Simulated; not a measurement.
An input meant for ZrH2Cl2 (charge 0, singlet).

```yaml
crystal:
  periodic: [false, false, false]
  atoms:
    - {symbol: Zr, position_ang: [0.061681, 0.000116, 0.042559]}
    - {symbol: H, position_ang: [0.069466, -0.016079, 1.888262]}
    - {symbol: H, position_ang: [1.789993, 0.019491, -0.605137]}
    - {symbol: Cl, position_ang: [-0.976119, 1.963002, -0.645546]}
    - {symbol: Cl, position_ang: [-0.945012, -1.966531, -0.680139]}
basis:
  gaussian: {orbitals: def2-SVPD}
magnetization: {spin_polarized: true, initial_magnetization: 8}
hamiltonian: {xc: {name: BHLYP}, dispersion: d3bjatm, pseudopotentials: {relativity: none}}
scf: {omitted_lower_state_checks: [starts]}
output: {forces: true}
```

```sh
$ dft run in.yaml --threads 4 --pin off --events-out ev --progress --plain --max-ram 3916MiB
```

Shortened log:

```
Functional definition: BHLYP
971 factors; integrals over basis functions are off by at most 1.1e-3 eV
mean field evaluation 1: about -26317.5486 eV, gradient 3.6e1 eV
mean field evaluation 2: about -26296.2746 eV, gradient 5.9e1 eV
mean field evaluation 4: about -26328.7128 eV, gradient 3.4e0 eV
mean field evaluation 8: about -26328.8284 eV, gradient 6.7e-1 eV
mean field evaluation 16: about -26329.8317 eV, gradient 4.9e0 eV
mean field evaluation 32: about -26331.0171 eV, gradient 1.5e-2 eV
mean field -26331.01716503 eV, -967.6470330104 hartree, gradient 3.4e-8 eV, S^2 20.008310; 0 other end points of the search recorded, 0 dependent functions left out
reference -26331.01733580 eV, -967.6470392859 hartree; 28, 20 occupied and 76, 84 virtual orbitals, 971 factors
Total energy: -26331.24598748 eV, -967.6554420804 hartree
Atom 0 at     0.061681     0.000116     0.042559 Å, force     2.143343     0.001123     1.812051 eV/Å
Atom 1 at     0.069466    -0.016079     1.888262 Å, force     0.112586    -0.016452     1.968128 eV/Å
Atom 2 at     1.789993     0.019491    -0.605137 Å, force     2.059190     0.022562    -0.713176 eV/Å
Atom 3 at    -0.976119     1.963002    -0.645546 Å, force    -2.192561     4.420331    -1.494544 eV/Å
Atom 4 at    -0.945012    -1.966531    -0.680139 Å, force    -2.122557    -4.427564    -1.572459 eV/Å
Dipole moment:    -0.278727     0.001654    -0.438669 e Å
Checks for a lower state left out: starts
```

Problem. What is wrong with this run?

Solution. The spin is set far too high (8 unpaired electrons typed, 0 in the singlet as meant). The run converged. The result belongs to that input, not to the species as meant.

The calculation behind this (5 atoms in its input) took 12 s on 4 threads of Arm Neoverse V2. The host was shared with other jobs. The program was a development build.
